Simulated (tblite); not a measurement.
Input of a run (GFN2-xTB geometry optimisation, gas phase (tblite 0.8.0)), started from a force field or distance geometry:
```
{"job": {"kind": "relax", "xc": "GFN2-xTB", "basis": "xTB"}, "charge": 0, "multiplicity": 1}
C      0.708000    -2.225400     1.907100
C      0.152700    -1.332200     1.251500
Si    -0.662100    -0.045000     0.302600
Si    -1.120200    -0.681500    -1.792800
O     -2.166000     0.293200     1.064100
C     -3.282700     0.021100     0.286000
O      0.306900     1.350600     0.281200
Si     1.921400     1.078300     0.762300
C      3.150900     1.258700    -0.644500
H      1.161500    -3.002900     2.459000
H      0.021600    -1.319700    -2.433300
H     -2.302600    -1.593700    -1.739700
H     -1.565400     0.496500    -2.517600
H     -4.139700     0.457400     0.864400
H     -3.521900    -1.054400     0.236900
H     -3.292400     0.467000    -0.697300
H      2.060500    -0.235700     1.367500
H      2.259000     2.160900     1.711200
H      2.733900     0.993200    -1.618000
H      3.537800     2.295600    -0.693500
H      4.029900     0.634900    -0.357600
```

Output (eV, eV/Å):
```
step      E/eV     max force
  0    -762.34872    5.284
  1    -762.24314   13.411
  2    -762.80875    1.610
  3    -762.87620    0.764
  4    -762.95243    0.688
  5    -763.02685    1.126
  6    -763.08719    0.816
  7    -763.15049    0.672
  8    -763.20199    0.553
  9    -763.24389    0.457
 10    -763.27320    0.367
 11    -763.29477    0.398
 12    -763.31576    0.386
 13    -763.33775    0.406
 14    -763.35718    0.326
 15    -763.37450    0.404
 16    -763.39216    0.396
 17    -763.41029    0.333
 18    -763.42660    0.269
 19    -763.44020    0.256
 20    -763.45204    0.287
 21    -763.46479    0.274
 22    -763.47731    0.195
 23    -763.48578    0.164
 24    -763.49074    0.158
 25    -763.49532    0.141
 26    -763.50107    0.145
 27    -763.50706    0.155
 28    -763.51180    0.127
 29    -763.51517    0.122
 30    -763.51847    0.134
 31    -763.52248    0.146
 32    -763.52667    0.141
 33    -763.53021    0.123
 34    -763.53311    0.137
 35    -763.53604    0.163
 36    -763.53964    0.160
 37    -763.54396    0.164
 38    -763.54833    0.201
 39    -763.55189    0.161
 40    -763.55434    0.099
 41    -763.55600    0.082
 42    -763.55769    0.114
 43    -763.55947    0.128
 44    -763.56123    0.123
 45    -763.56272    0.094
 46    -763.56386    0.078
 47    -763.56491    0.100
 48    -763.56644    0.132
 49    -763.56863    0.204
 50    -763.57107    0.193
 51    -763.57332    0.153
 52    -763.57533    0.117
 53    -763.57724    0.117
 54    -763.57939    0.295
 55    -763.58118    0.097
 56    -763.58335    0.231
 57    -763.58515    0.176
 58    -763.58698    0.089
 59    -763.58809    0.093
 60    -763.58977    0.161
 61    -763.59159    0.125
 62    -763.59370    0.134
 63    -763.59521    0.093
 64    -763.59602    0.052
 65    -763.59661    0.071
 66    -763.59741    0.064
 67    -763.59817    0.082
 68    -763.59881    0.070
 69    -763.59935    0.065
 70    -763.59997    0.069
 71    -763.60059    0.068
 72    -763.60108    0.097
 73    -763.60140    0.055
 74    -763.60173    0.044
 75    -763.60224    0.059
 76    -763.60293    0.073
 77    -763.60369    0.082
 78    -763.60435    0.065
 79    -763.60493    0.060
 80    -763.60552    0.058
 81    -763.60627    0.077
 82    -763.60737    0.076
 83    -763.60883    0.092
 84    -763.61021    0.145
 85    -763.61111    0.187
 86    -763.61185    0.057
 87    -763.61231    0.048
 88    -763.61307    0.064
 89    -763.61398    0.085
 90    -763.61488    0.080
 91    -763.61553    0.056
 92    -763.61612    0.051
 93    -763.61670    0.046
 94    -763.61721    0.045
 95    -763.61767    0.050
 96    -763.61815    0.057
 97    -763.61880    0.060
 98    -763.61952    0.056
 99    -763.62002    0.055
100    -763.62042    0.051
101    -763.62083    0.043
102    -763.62130    0.043
103    -763.62179    0.043
104    -763.62225    0.052
105    -763.62271    0.071
106    -763.62318    0.060
107    -763.62378    0.057
108    -763.62446    0.075
109    -763.62501    0.062
110    -763.62556    0.055
111    -763.62653    0.084
112    -763.62797    0.100
113    -763.62982    0.120
114    -763.63229    0.132
115    -763.63431    0.148
116    -763.63589    0.194
117    -763.63817    0.081
118    -763.63917    0.055
119    -763.64074    0.074
120    -763.64130    0.067
121    -763.64250    0.064
122    -763.64347    0.087
123    -763.64469    0.067
124    -763.64569    0.064
125    -763.64632    0.092
126    -763.64669    0.056
127    -763.64709    0.071
128    -763.64765    0.102
129    -763.64811    0.100
130    -763.64851    0.069
131    -763.64880    0.046
132    -763.64910    0.045
133    -763.64939    0.036
134    -763.64961    0.048
135    -763.64973    0.038
136    -763.64981    0.027
137    -763.64991    0.027
138    -763.65004    0.042
139    -763.65015    0.042
140    -763.65024    0.026
141    -763.65032    0.023
142    -763.65041    0.024
143    -763.65053    0.031
144    -763.65071    0.034
145    -763.65091    0.035
146    -763.65109    0.025
147    -763.65120    0.030
148    -763.65125    0.022
149    -763.65127    0.025
150    -763.65132    0.014
151    -763.65137    0.016
152    -763.65143    0.017
153    -763.65149    0.016
154    -763.65153    0.020
155    -763.65158    0.016
156    -763.65163    0.017
157    -763.65169    0.020
158    -763.65176    0.020
159    -763.65182    0.020
160    -763.65188    0.015
161    -763.65196    0.023
162    -763.65205    0.029
163    -763.65215    0.029
164    -763.65223    0.021
165    -763.65230    0.018
166    -763.65237    0.024
167    -763.65244    0.030
168    -763.65252    0.044
169    -763.65265    0.039
170    -763.65291    0.030
171    -763.65309    0.024
172    -763.65323    0.021
173    -763.65333    0.021
174    -763.65342    0.023
175    -763.65355    0.021
176    -763.65370    0.031
177    -763.65383    0.029
178    -763.65392    0.018
179    -763.65397    0.019
180    -763.65402    0.014
181    -763.65406    0.014
182    -763.65409    0.012
183    -763.65413    0.014
184    -763.65417    0.014
185    -763.65421    0.015
186    -763.65424    0.010
```

Task: Summarise the run.

Result: The energy falls by 1.306 eV over 186 L-BFGS steps, the largest force on an atom goes from 5.28 to 0.010 eV/Å, and the atoms move by 0.842 Å rms after alignment. The bond that changes most is Si3–O5 (oxygen-bound silicon to silyl ether oxygen), which shortens by 0.093 Å. Bonds longer at the end by more than 0.005 Å: 7 of 20; shorter: 10. Among the angles that change most is Si3–O7–Si8, from 113.9° to 151.6°. Among the dihedrals that turn most is O7–Si3–O5–C6, from 123° to 180°. The energy rose by more than 1e-5 eV at step 1.

Task: What are the final bond lengths?

Result: C1≡C2 1.203 Å, C2–Si3 1.867 Å, Si3–Si4 2.298 Å, Si3–O5 1.626 Å, O5–C6 1.390 Å, Si3–O7 1.620 Å, O7–Si8 1.619 Å, Si8–C9 1.897 Å, C1–H10 1.053 Å, Si4–H11 1.468 Å, Si4–H12 1.472 Å, Si4–H13 1.470 Å, C6–H14 1.090 Å, C6–H15 1.093 Å, C6–H16 1.094 Å, Si8–H17 1.465 Å, Si8–H18 1.462 Å, C9–H19 1.088 Å, C9–H20 1.087 Å, C9–H21 1.086 Å. Numbering counts from 1 in the input's order; the species is `C#C[Si@@]([SiH3])(OC)O[SiH2]C`.

The run took 3.7 s of wall time on one thread of an Arm Neoverse N1, shared host with 64 logical CPUs at a one-minute load of 60.

Its lowest GFN2-xTB frequency is 8i cm⁻¹, too small to tell a flat minimum from a shallow saddle. The numbers are those of one conformer. 3 starts were optimised and ended at 0.00, 0.10 and 0.20 kcal/mol (GFN2-xTB); the lowest of these is shown.

The numbers are calculated, not measured.
